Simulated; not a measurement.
Consider the ligand exchange at a B–C bond: `BC(O)CC` + `CCO` → `BOCC` + `CCCO`.

Gas-phase electronic energies from the program, PBE0-D4/def2-TZVP geometries. CCSD(T)/CBS adds triple-zeta CCSD(T) − MP2 to the extrapolated MP2 energy (def2 sets, frozen cores). One conformer a species, not always the lowest. Close contacts that the SMILES don't draw, and that count in the energies: O···B 1.67 Å in `BC(O)CC`.

| species | SCS-MP2/def2-QZVPP energy (Eh) |
| --- | --- |
| `BC(O)CC` | -219.39893 |
| `CCO` | -154.80345 |
| `BOCC` | -180.21870 |
| `CCCO` | -194.04009 |

(1) Work out ΔE.

Largest T1 diagnostic among the species: 0.013.

Results:

(1) ΔE = (-180.21870) + (-194.04009) − (-219.39893) − (-154.80345) = -0.05641 Eh = -1.53 eV. CCSD(T)/CBS gives -1.49 eV.

In def2-TZVPP, CCSD(T) changes the Hartree–Fock value by +0.38 eV (the triples alone add +0.05 eV) and MP2 changes it by +0.41 eV. From PBE to PBE0 (25 % exact exchange), in def2-TZVPP and without D4, ΔE moves by −0.05 eV.

Wall times of runs on species here (9 to 14 atoms): PBE0-D4/def2-TZVPP single point (4 runs), 1.7 to 3.3 s each; PBE0-D4/def2-TZVP vibrational analysis (3 runs), 63 s to 2.4 min each. They ran on 2 to 4 threads of Arm Neoverse V1 (where recorded). Some hosts were shared, so the times are rough. The program was a development build.
